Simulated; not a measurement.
Relaxation of CH7ClSi2 (intended: SMILES C[SiH2][SiH2]Cl; all coordinates scaled by 1.40). Method: B3LYP (VWN5)/def2-TZVP, restricted.

Input:
```yaml
crystal:
  periodic: [false, false, false]
  atoms:
    - { symbol: C, position_ang: [-2.1159, -0.9903, 0.0259] }
    - { symbol: Si, position_ang: [-0.5467, 1.0674, -0.3333] }
    - { symbol: Si, position_ang: [2.3895, 0.2594, 0.3701] }
    - { symbol: Cl, position_ang: [3.221, -1.962, -1.3515] }
    - { symbol: H, position_ang: [-2.0403, -1.4455, 1.5088] }
    - { symbol: H, position_ang: [-3.5766, -0.5933, -0.321] }
    - { symbol: H, position_ang: [-1.6618, -2.1541, -0.897] }
    - { symbol: H, position_ang: [-0.6395, 1.665, -2.3008] }
    - { symbol: H, position_ang: [-1.1462, 2.6113, 0.8887] }
    - { symbol: H, position_ang: [2.4809, -0.3278, 2.3409] }
    - { symbol: H, position_ang: [3.6357, 1.87, 0.0691] }
basis:
  gaussian: { orbitals: def2-TZVP }
hamiltonian:
  xc: b3lyp5
magnetization:
  spin_polarized: false
relax:
  f_tol: 0.004
  max_steps: 150
  escape_saddle: false
```

Output:

```
[...]
mean field: 0.94 GiB planned
mean field -29427.66665558 eV, -1081.4468028036 hartree, gradient 7.1e-6 eV, S^2 0.000000; 0 other end points of the search recorded, 0 dependent functions left out
the calculation of the forces begins
reference -29427.66695976 eV, -1081.4468139822 hartree; 29, 29 occupied and 155, 155 virtual orbitals, 1273 factors
relax step  11: F+E_penalty+E_count = -29427.66665558 eV  Δ(F+E_penalty+E_count) = -1.338e-2 eV  max|allowed force component| = 6.336e-2 eV/Å  Δτ_max = 0.0565 Å  (31 SCF iters, accepted)
these checks for a lower state are left out or cut short: starts, cluster_reference, orbital_swaps, neighbouring_geometries, increment
integrals: 0.11 GiB planned
1273 factors; their error is unknown
mean field: 0.94 GiB planned
mean field evaluation 96: about -29427.6723 eV, gradient 7.9e-5 eV
mean field -29427.67227852 eV, -1081.4470094428 hartree, gradient 7.9e-6 eV, S^2 0.000000; 0 other end points of the search recorded, 0 dependent functions left out
the calculation of the forces begins
reference -29427.67258237 eV, -1081.4470206092 hartree; 29, 29 occupied and 155, 155 virtual orbitals, 1273 factors
relax step  12: F+E_penalty+E_count = -29427.67227852 eV  Δ(F+E_penalty+E_count) = -5.623e-3 eV  max|allowed force component| = 6.164e-2 eV/Å  Δτ_max = 0.0964 Å  (29 SCF iters, accepted)
these checks for a lower state are left out or cut short: starts, cluster_reference, orbital_swaps, neighbouring_geometries, increment
integrals: 0.11 GiB planned
1273 factors; their error is unknown
mean field: 0.94 GiB planned
mean field -29427.67441267 eV, -1081.4470878715 hartree, gradient 7.1e-6 eV, S^2 0.000000; 0 other end points of the search recorded, 0 dependent functions left out
the calculation of the forces begins
reference -29427.67471626 eV, -1081.4470990283 hartree; 29, 29 occupied and 155, 155 virtual orbitals, 1273 factors
relax step  13: F+E_penalty+E_count = -29427.67441267 eV  Δ(F+E_penalty+E_count) = -2.134e-3 eV  max|allowed force component| = 2.343e-2 eV/Å  Δτ_max = 0.0502 Å  (30 SCF iters, accepted)
these checks for a lower state are left out or cut short: starts, cluster_reference, orbital_swaps, neighbouring_geometries, increment
integrals: 0.11 GiB planned
1273 factors; their error is unknown
mean field: 0.94 GiB planned
mean field -29427.67503154 eV, -1081.4471106144 hartree, gradient 6.7e-6 eV, S^2 0.000000; 0 other end points of the search recorded, 0 dependent functions left out
the calculation of the forces begins
reference -29427.67533485 eV, -1081.4471217609 hartree; 29, 29 occupied and 155, 155 virtual orbitals, 1273 factors
relax step  14: F+E_penalty+E_count = -29427.67503154 eV  Δ(F+E_penalty+E_count) = -6.189e-4 eV  max|allowed force component| = 1.281e-2 eV/Å  Δτ_max = 0.0261 Å  (30 SCF iters, accepted)
these checks for a lower state are left out or cut short: starts, cluster_reference, orbital_swaps, neighbouring_geometries, increment
integrals: 0.11 GiB planned
1273 factors; their error is unknown
mean field: 0.94 GiB planned
mean field -29427.67549778 eV, -1081.4471277486 hartree, gradient 6.6e-6 eV, S^2 0.000000; 0 other end points of the search recorded, 0 dependent functions left out
the calculation of the forces begins
reference -29427.67580084 eV, -1081.4471388859 hartree; 29, 29 occupied and 155, 155 virtual orbitals, 1273 factors
relax step  15: F+E_penalty+E_count = -29427.67549778 eV  Δ(F+E_penalty+E_count) = -4.662e-4 eV  max|allowed force component| = 1.148e-2 eV/Å  Δτ_max = 0.0331 Å  (30 SCF iters, accepted)
these checks for a lower state are left out or cut short: starts, cluster_reference, orbital_swaps, neighbouring_geometries, increment
integrals: 0.11 GiB planned
1273 factors; their error is unknown
mean field: 0.94 GiB planned
mean field -29427.67598795 eV, -1081.4471457618 hartree, gradient 6.6e-6 eV, S^2 0.000000; 0 other end points of the search recorded, 0 dependent functions left out
the calculation of the forces begins
reference -29427.67629128 eV, -1081.4471569091 hartree; 29, 29 occupied and 155, 155 virtual orbitals, 1273 factors
relax step  16: F+E_penalty+E_count = -29427.67598795 eV  Δ(F+E_penalty+E_count) = -4.902e-4 eV  max|allowed force component| = 4.762e-3 eV/Å  Δτ_max = 0.0291 Å  (28 SCF iters, accepted)
these checks for a lower state are left out or cut short: starts, cluster_reference, orbital_swaps, neighbouring_geometries, increment
integrals: 0.11 GiB planned
1273 factors; their error is unknown
mean field: 0.94 GiB planned
mean field evaluation 128: about -29427.5736 eV, gradient 2.9e0 eV
mean field -29427.67636035 eV, -1081.4471594472 hartree, gradient 6.9e-6 eV, S^2 0.000000; 0 other end points of the search recorded, 0 dependent functions left out
the calculation of the forces begins
reference -29427.67666411 eV, -1081.4471706105 hartree; 29, 29 occupied and 155, 155 virtual orbitals, 1273 factors
relax step  17: F+E_penalty+E_count = -29427.67636035 eV  Δ(F+E_penalty+E_count) = -3.724e-4 eV  max|allowed force component| = 3.327e-2 eV/Å  Δτ_max = 0.0867 Å  (30 SCF iters, accepted)
these checks for a lower state are left out or cut short: starts, cluster_reference, orbital_swaps, neighbouring_geometries, increment
integrals: 0.11 GiB planned
1273 factors; their error is unknown
mean field: 0.94 GiB planned
mean field -29427.67637511 eV, -1081.4471599899 hartree, gradient 6.7e-6 eV, S^2 0.000000; 0 other end points of the search recorded, 0 dependent functions left out
the calculation of the forces begins
reference -29427.67667879 eV, -1081.4471711500 hartree; 29, 29 occupied and 155, 155 virtual orbitals, 1273 factors
relax step  18: F+E_penalty+E_count = -29427.67637511 eV  Δ(F+E_penalty+E_count) = -1.477e-5 eV  max|allowed force component| = 2.301e-2 eV/Å  Δτ_max = 0.0089 Å  (31 SCF iters, accepted)
these checks for a lower state are left out or cut short: starts, cluster_reference, orbital_swaps, neighbouring_geometries, increment
integrals: 0.11 GiB planned
1273 factors; their error is unknown
mean field: 0.94 GiB planned
mean field -29427.67651952 eV, -1081.4471652967 hartree, gradient 1.5e-5 eV, S^2 0.000000; 0 other end points of the search recorded, 0 dependent functions left out
the calculation of the forces begins
reference -29427.67682321 eV, -1081.4471764573 hartree; 29, 29 occupied and 155, 155 virtual orbitals, 1273 factors
relax step  19: F+E_penalty+E_count = -29427.67651952 eV  Δ(F+E_penalty+E_count) = -1.444e-4 eV  max|allowed force component| = 7.208e-3 eV/Å  Δτ_max = 0.0042 Å  (23 SCF iters, accepted)
these checks for a lower state are left out or cut short: starts, cluster_reference, orbital_swaps, neighbouring_geometries, increment
integrals: 0.11 GiB planned
1273 factors; their error is unknown
mean field: 0.94 GiB planned
mean field -29427.67652559 eV, -1081.4471655199 hartree, gradient 1.2e-5 eV, S^2 0.000000; 0 other end points of the search recorded, 0 dependent functions left out
the calculation of the forces begins
reference -29427.67682928 eV, -1081.4471766802 hartree; 29, 29 occupied and 155, 155 virtual orbitals, 1273 factors
relax step  20: F+E_penalty+E_count = -29427.67652559 eV  Δ(F+E_penalty+E_count) = -6.075e-6 eV  max|allowed force component| = 1.549e-3 eV/Å  Δτ_max = 0.0013 Å  (22 SCF iters, accepted)
integrals: 0.11 GiB planned
1273 factors; their error is unknown
mean field: 0.94 GiB planned
mean field evaluation 160: about -29427.6010 eV, gradient 5.5e-1 eV
mean field -29427.67652559 eV, -1081.4471655199 hartree, gradient 1.2e-5 eV, S^2 0.000000; 1 other end points of the search recorded, 0 dependent functions left out
the calculation of the forces begins
reference -29427.67682928 eV, -1081.4471766802 hartree; 29, 29 occupied and 155, 155 virtual orbitals, 1273 factors
Total energy: -29427.67682928 eV, -1081.4471766802 hartree
Atom 0 at    -1.594769    -0.721220    -0.002637 Å, force     0.000003     0.000414     0.000177 eV/Å
Atom 1 at    -0.441739     0.747641    -0.234587 Å, force    -0.001549    -0.000440    -0.000892 eV/Å
Atom 2 at     1.789383     0.207855     0.281671 Å, force     0.000428    -0.000584     0.000193 eV/Å
Atom 3 at     2.409117    -1.396083    -0.900998 Å, force    -0.000474     0.000068    -0.000000 eV/Å
Atom 4 at    -1.593319    -1.062345     1.034379 Å, force    -0.000118    -0.000615     0.000396 eV/Å
Atom 5 at    -2.618377    -0.448538    -0.267949 Å, force     0.000737     0.000120    -0.000228 eV/Å
Atom 6 at    -1.290731    -1.557014    -0.635290 Å, force     0.000146    -0.000174     0.000074 eV/Å
Atom 7 at    -0.486274     1.233196    -1.637592 Å, force     0.000526     0.000305    -0.000179 eV/Å
Atom 8 at    -0.843468     1.873993     0.650612 Å, force     0.000504     0.000370     0.000444 eV/Å
Atom 9 at     1.953474    -0.210457     1.694807 Å, force    -0.000023     0.000032     0.000209 eV/Å
Atom 10 at     2.716801     1.333073     0.017484 Å, force    -0.000180     0.000504    -0.000193 eV/Å
Dipole moment:    -0.293972     0.112592     0.154724 e Å
```

Vibrations at the relaxed geometry, end of the output:

```
Atom 3 at     2.409117    -1.396083    -0.900998 Å, force    -0.000535     0.000084     0.000002 eV/Å
Atom 4 at    -1.593319    -1.062345     1.034379 Å, force    -0.000116    -0.000615     0.000396 eV/Å
Atom 5 at    -2.618377    -0.448538    -0.267949 Å, force     0.000751     0.000141    -0.000210 eV/Å
Atom 6 at    -1.290731    -1.557014    -0.635290 Å, force     0.000114    -0.000167     0.000060 eV/Å
Atom 7 at    -0.486274     1.233196    -1.637592 Å, force     0.000535     0.000286    -0.000198 eV/Å
Atom 8 at    -0.843468     1.873993     0.650612 Å, force     0.000518     0.000366     0.000438 eV/Å
Atom 9 at     1.953474    -0.210457     1.694807 Å, force    -0.000024     0.000031     0.000211 eV/Å
Atom 10 at     2.716801     1.333073     0.017484 Å, force    -0.000184     0.000503    -0.000183 eV/Å
Dipole moment:    -0.293971     0.112590     0.154722 e Å
Vibrations: 48.17 95.32 152.99 181.41 387.18 408.91 491.31 521.15 620.10 669.76 687.47 738.13 815.79 890.34 898.06 939.72 957.25 1292.84 1461.74 1463.21 2193.18 2208.17 2214.88 2225.40 3033.08 3103.99 3108.99 cm⁻¹, zero-point energy 1.971876 eV
```

Outcome: the intended bonds are there; minimum. Bonds are judged by distance (1.2 times the sum of covalent radii, 1.32 for bridging hydrogen, 1.5 where pieces are held stiffly; atoms across a flat four-ring of two O, N, S or halogen bridges, and doubly bridged s-block atoms, are not joined).
